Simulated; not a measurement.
`BC(O)=[Se]` + CH₃NH₂ → `BNC` + `OC=[Se]` at 600 K and 1 bar (ligand exchange at a B–C bond).

Isolated molecules relaxed with PBE0-D4/def2-TZVP; ΔE leaves out vibrations. CBS: MP2 limit from def2 TZ/QZ plus the TZ coupled-cluster correction, frozen cores. For Se outer-core shells are correlated without core-valence functions, which leaves a few kJ/mol of doubt a bond. Scalar relativity is left out up to krypton. Each species was taken in one conformer, which may not be the lowest. Close contacts that the SMILES don't draw, and that count in the energies: Se···B 2.31 Å in `BC(O)=[Se]`.

| species | CCSD(T)/CBS energy (Eh) | H − E (kJ/mol) | S (J/(mol·K)) |
| --- | --- | --- | --- |
| `BC(O)=[Se]` | -2540.48998 | 153.4 | 364.2 |
| CH₃NH₂ | -95.75281 | 199.3 | 283.8 |
| `BNC` | -121.18426 | 242.2 | 328.7 |
| `OC=[Se]` | -2515.09992 | 111.3 | 315.8 |

H − E and S are ideal-gas, rigid-rotor, harmonic terms from PBE0-D4/def2-TZVP, for one conformer and one mirror image of each species. 1 Eh = 2625.50 kJ/mol, R = 8.31446 J/(mol·K).

**Question.** By hand: ΔE, ΔH, ΔS and ΔG.

**Answer.** ΔE = (-121.18426) + (-2515.09992) − (-2540.48998) − (-95.75281) = -0.04139 Eh = -108.7 kJ/mol. Δ(H − E) = 242.2 + 111.3 − 153.4 − 199.3 = 0.8, so ΔH = -107.9 kJ/mol. ΔS = 328.7 + 315.8 − 364.2 − 283.8 = -3.5 J/(mol·K). ΔG = -107.9 − 600 × (-3.5)/1000 = -105.8 kJ/mol.

**Question.** By hand: the equilibrium constant, and the temperature at which ΔG would vanish if ΔH and ΔS stayed fixed.

**Answer.** log₁₀ K = −ΔG/(RT ln 10) = 9.2. ΔG = 0 at ΔH/ΔS = 30829 K, far beyond where these terms or the molecules hold.

The number of gas molecules stays the same, so ΔS is small and ΔH decides. A doubt of 5 kJ/mol in ΔE shifts log₁₀ K by 0.4 here. Other conformers and mirror images would add mixing entropy, several J/(mol·K) or more a flexible species. These are equilibria of isolated gas molecules and say nothing of rates. Largest T1 diagnostic: 0.019 (customary marks: 0.02 for closed shells, 0.045 for open ones).

Wall times of runs on species here (5 to 9 atoms): PBE0-D4/def2-TZVP relaxation (4 runs), 4.4 to 27 s each; PBE0-D4/def2-TZVP vibrational analysis (4 runs), 25 s to 1.9 min each. They ran on 2 to 4 threads of Arm Neoverse V1 or Arm Neoverse V2 (where recorded). Some hosts were shared, so the times are rough. The program was a development build.
